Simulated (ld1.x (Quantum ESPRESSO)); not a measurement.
**strontium (Sr): ultrasoft pseudisation with PBE, non-relativistic reference atom.**

ld1.x (Quantum ESPRESSO) 7.5 was run on this input:

```
&input
   title='Sr', zed=38., rel=0, dft='PBE', iswitch=3,
   config='[Kr] 4d0.5 5s1.5 5p0',
   nld=3, rlderiv=3.90, eminld=-4.0, emaxld=5.0, deld=0.02
 /
 &inputp
   pseudotype=3, tm=.true., lloc=-1, rcloc=2.20,
   nlcc=.true.,
   file_pseudopw='Sr.UPF', file_wfcaegen='ae.wfc', file_wfcncgen='nc.wfc', file_beta='beta', file_chi='chi', file_wfcusgen='us.wfc'
 /
6
5S  1  0   1.50   0.00  3.35  3.60  0.0
5S  1  0   0.00   0.60  3.35  3.60  0.0
4P  2  1   6.00   0.00  2.10  2.55  0.0
5P  3  1   0.00   0.00  2.10  2.55  0.0
4D  3  2   0.50   0.00  2.45  2.80  0.0
4D  3  2   0.00   0.60  2.45  2.80  0.0
 &test
   configts(1)='4p6 4d0.5 5s1.5 5p0'
 /
```

Command:

```bash
ld1.x < Sr.in > Sr.out
```

The program printed (shortened: banner, matrices, multipoles, cross overlaps and the repeated all-electron block are left out):

```
[... start of the log left out ...]
       Setting wfc to zero for this iteration
       (This warning will only be printed once per wavefunction)

       Zero norm: self consistency problem; state:  3 (l=  0, j=0.0)

     ------------------- End of pseudopotential generation -------------------

     Computing logarithmic derivative in   3.88135

       Warning: n=2, l=1 expected 0 nodes, found 1
       Setting wfc to zero for this iteration
       (This warning will only be printed once per wavefunction)

       Zero norm: self consistency problem; state:  1 (l=  1, j=0.0)
       Zero norm: self consistency problem; state:  3 (l=  0, j=0.0)
       Zero norm: self consistency problem; state:  1 (l=  1, j=0.0)

       Warning: n=3, l=2 expected 0 nodes, found 1
       Setting wfc to zero for this iteration
       (This warning will only be printed once per wavefunction)

       Zero norm: self consistency problem; state:  2 (l=  2, j=0.0)
       Zero norm: self consistency problem; state:  3 (l=  0, j=0.0)
       Zero norm: self consistency problem; state:  1 (l=  1, j=0.0)
       Zero norm: self consistency problem; state:  2 (l=  2, j=0.0)
       Zero norm: self consistency problem; state:  3 (l=  0, j=0.0)
       Zero norm: self consistency problem; state:  1 (l=  1, j=0.0)
       Zero norm: self consistency problem; state:  2 (l=  2, j=0.0)
       Zero norm: self consistency problem; state:  3 (l=  0, j=0.0)

 %%%%%%%%%%%%%%%%%%%%%%%%%%%%%%%%%%%%%%%%%%%%%%%%%%%%%%%%%%%%%%%%%%%%%%%%%%%%%%
     Error in routine run_pseudo (1):
     Errors in PS-KS equation
 %%%%%%%%%%%%%%%%%%%%%%%%%%%%%%%%%%%%%%%%%%%%%%%%%%%%%%%%%%%%%%%%%%%%%%%%%%%%%%

     stopping ...
```

The run stopped because the pseudo-atom solver did not find the valence states with the expected number of nodes, which is the usual sign of a ghost state.

The run took about 0.46 s on one core of a shared server CPU.
